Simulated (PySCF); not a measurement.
**Which determinant of MgAt⁺ lies lowest?**

Unrestricted PBE0; PySCF, scalar-relativistic core potentials, basis sets Mg aug-cc-pVDZ, At aug-cc-pVDZ-PP with ECP60. Outer shells of the fragments: Mg+ 3s1; At 5d10 6s2 6p5.

Followed along the bond (rough minima from three points):

```
2Ms+1  unpaired  ⟨S²⟩ at the start  R at minimum (Å)  Te (eV)
    1      none               0.00              2.56     0.00
    3  σ ↑, π ↑               2.00  none in the scan   ≤ 1.32
    1  σ ↓, π ↑               1.00  none in the scan   ≤ 1.37
```

Solutions found at the starting distance of 2.880 Å, counted from the lowest of them; the search is not exhaustive and high or unbound solutions are not listed, so other states can lie among these:

```
2Ms+1  unpaired   term  E (eV)  ⟨S²⟩  ⟨Lz²⟩   μ (D)
    1      none    ¹Σ⁺    0.00  0.00   0.00  -13.38
    3  σ ↑, π ↑     ³Π    1.03  2.00   1.00   -6.48
    1  σ ↓, π ↑  mixed    1.07  1.00   1.00   -6.50
    3      σ ↑↑    ³Σ⁺    2.27  2.00   0.00   -7.71
    3      π ↑↑  mixed    4.07  2.00   2.00   -7.22
    3      π ↑↑  mixed    4.20  2.00   2.00   -7.04
```

A term symbol is given only where ⟨S²⟩ and ⟨Lz²⟩ are close to those of a pure state; real π, δ and φ orbitals otherwise mix terms. A positive dipole points towards At; it is taken about the centre of mass and depends on that origin.

Spin–orbit coupling is left out, which matters for elements this heavy, above all for dissociation energies. Counting both spins, an empty level lies below a filled one in some of these solutions, because spin and occupation are held.

Cost: the PySCF run behind this (2 atoms in its input) took 12 s on one thread (processor not recorded).
